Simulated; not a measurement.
The numbers below are computed, except where a source is named.
Problem. Numerical settings for neutral darmstadtium, [Rn] 5f14 6d9 7s1. Code: a radial shooting solver on a logarithmic mesh with Libxc functionals. Model: Dirac Kohn-Sham, PBE, spin-unpolarised, spherical densities, point nucleus; open shells fill j = l - 1/2 first. The defaults (mesh step 0.008 in ln r, mesh end at 40 bohr or more with all orbitals vanishing there, Anderson mixing 0.5 over 9 steps, residual threshold near 1e-9 with the energy settled to 1e-9 hartree or 1e-11 of itself, here a cap of 84 iterations) give E = -45194.652 hartree and 6d5/2 at -4.788 eV in 15 iterations. Times are rough (one thread of a shared host). One setting is changed at a time: mesh step in ln r 0.2; mesh step in ln r 0.005; mesh step in ln r 0.003; mesh end (bohr) 12; mesh end (bohr) 2; residual threshold 0.001; residual threshold 0.01; mixing 0.01; linear mixing, mixing 0.5; linear mixing, mixing 0.05; mixing history 20; iteration cap 5. Which runs fail to converge, and which converge to a wrong energy?

Solution. Not converged within the cap: mesh step in ln r 0.2; linear mixing, mixing 0.05; iteration cap 5. Settled on a wrong energy, with an occupied level pushed above zero by the early mesh end: mesh end (bohr) 2 (+20.1 hartree). Apart from these: no run marked as converged misses the energy by more than 1 mhartree.

Time and hardware: 13 timed runs behind this (4 unconverged or failed) lasted 0.01 to 3.8 s of wall time each (median 0.31 s), on one thread of Arm Neoverse V1. The machines were shared with other jobs.
